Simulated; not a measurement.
Reactions of ClF3Ge (`[F][Ge]([F])([F])[Cl]`).

Gas-phase electronic energies from the program, PBE0-D4/def2-TZVP geometries. CBS: MP2 limit from def2 TZ/QZ plus the TZ coupled-cluster correction, frozen cores. This one scheme is used for every species. DFT in def2-TZVPP. B3LYP here is the variant with VWN-RPA as its local correlation; programs differ in this. Elements past krypton have def2 core potentials. For Br, Ge, In, Sn outer-core shells are correlated without core-valence functions, which leaves a few kJ/mol of doubt a bond. Scalar relativity is left out up to krypton. Each species was taken in one conformer, which may not be the lowest.

| reaction | CCSD(T)/CBS(def2) (kJ/mol) |
| --- | --- |
| `[F][Ge]([F])([F])[Cl]` + `C[NH][InH][CH3]` → `[F][GeH]([F])[F]` + `C[NH][In]([CH3])[Cl]` | -80 |
| `[F][Ge]([F])([F])[Cl]` + NH₃ → `[NH2][Ge]([F])([F])[F]` + HCl | 32 |
| `[F][Ge]([F])([F])[Cl]` + `CNC` → `C[N](C)[Ge]([F])([F])[F]` + HCl | 27 |
| `[F][Ge]([F])([F])[Cl]` + `C#C[SiH2]C#C` → `C#[C][Ge]([F])([F])[Cl]` + `C#C[SiH2]F` | ? |
| `[F][Ge]([F])([F])[Cl]` + H₂S → `[F][Ge]([F])([F])[SH]` + HCl | 12 |
| `[F][Ge]([F])([F])[Cl]` + HBr → `[F][Ge]([F])([F])[Br]` + HCl | ? |
| `[F][Ge]([F])([F])[Cl]` + `N#[C][SnH3]` → `N#[C][Ge]([F])([F])[Cl]` + `[F][SnH3]` | 33 |
| `[F][Ge]([F])([F])[Cl]` + `[CH3][SnH3]` → `[CH3][Ge]([F])([F])[Cl]` + `[F][SnH3]` | ? |
| `[F][Ge]([F])([F])[Cl]` + H–F → `[F][Ge]([F])([F])[F]` + HCl | 14 |

Task: Fill in the missing values. (Best estimate.)

Result: The calculation gave: `[F][Ge]([F])([F])[Cl]` + `C#C[SiH2]C#C` → `C#[C][Ge]([F])([F])[Cl]` + `C#C[SiH2]F`: -61.9 kJ/mol; `[F][Ge]([F])([F])[Cl]` + HBr → `[F][Ge]([F])([F])[Br]` + HCl: -7.9 kJ/mol; `[F][Ge]([F])([F])[Cl]` + `[CH3][SnH3]` → `[CH3][Ge]([F])([F])[Cl]` + `[F][SnH3]`: -35.4 kJ/mol.

Largest T1 diagnostic: 0.015, for `C[NH][InH][CH3]`.

Wall times of runs on species here (2 to 13 atoms): PBE0-D4/def2-TZVPP single point (23 runs), 0.15 to 8.5 s each on 2 to 4 threads, plus one NVIDIA H100 GPU for 2 of the runs; PBE0-D4/def2-TZVP vibrational analysis (22 runs), 1.2 s to 4.6 min each on 2 to 4 threads, plus one NVIDIA H100 GPU for one of the runs. They ran on various AMD EPYC, Arm Neoverse and Intel Xeon processors (where recorded). Some hosts and some GPUs were shared, so the times are rough. The program was a development build.
